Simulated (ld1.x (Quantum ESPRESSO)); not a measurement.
## At (Z = 85): one change to a TM potential, before and after

ld1.x (Quantum ESPRESSO) 7.5 input, shortened:

```
&input
   title='At', zed=85., rel=1, dft='PBE', iswitch=3,
   config='[Xe] 4f14 5d10 6s1.75 6p5.25'
 /
 &inputp
   pseudotype=2, tm=.true., lloc=0,
   nlcc=.false.
 /
2
6P  2  1   5.25   0.00  1.95  1.95  0.0
6S  1  0   1.75   0.00  1.75  1.75  0.0
 &test
   configts(1)='6s1.75 6p5.25'
 /
```

Change: all radii scaled by about 1.21 (s 2.10, p 2.36 bohr).

Cutoffs: the cutoffs (Ry, on a coarse ladder) from which the occupation-weighted sum of valence levels, in a spherical-Bessel basis at the reference potential, stays within 10 and 1 mRy of its value at 400 Ry; they do not see the model core or the augmentation charge, which bear on the density cutoff. Errors are all-electron minus pseudo energies relative to the spin-unpolarised reference configuration.

**Question.** How do hardness, ghosts and transferability respond?

**Answer.** The potential gets softer (35 Ry and 60 Ry → 30 Ry and 50 Ry); of the 7 tests that both files solve, the error grows in 1 and shrinks in 1 by more than 15 % and 0.3 meV (median size 5.6 → 5.5 meV); neither file shows a bound ghost. A larger radius leaves more room for a smooth pseudo-wave, so fewer plane waves are needed.

```tsv
quantity	base	changed
cutoff, loose	35 Ry	30 Ry
cutoff, tight	60 Ry	50 Ry
loose cutoff by channel (10 mRy a level)	p 12 Ry, s 30 Ry	p 12 Ry, s 25 Ry
bound ghosts	none	none
error for 6s2 6p5, meV [ΔE -3.19 eV]	+1.0	+0.8
error for 6s2 6p4, meV [ΔE 7.30 eV]	-5.6	-5.5
error for 6s2 6p3, meV [ΔE 26.00 eV]	-25	-23
error for 6s1 6p5, meV [ΔE 20.84 eV]	-2.0	-4.6
error for 6s2 6p2, meV [ΔE 53.63 eV]	-64	-56
error for 6s2 6p5.3, meV [ΔE -4.86 eV]	+1.8	+1.6
error for 6s2 6p1, meV [ΔE 90.74 eV]	-107	-87
```

Cost: of two timed runs behind this, the shorter needed 1.7 s of wall time and the longer 2.4 s, on one thread (processor not recorded).
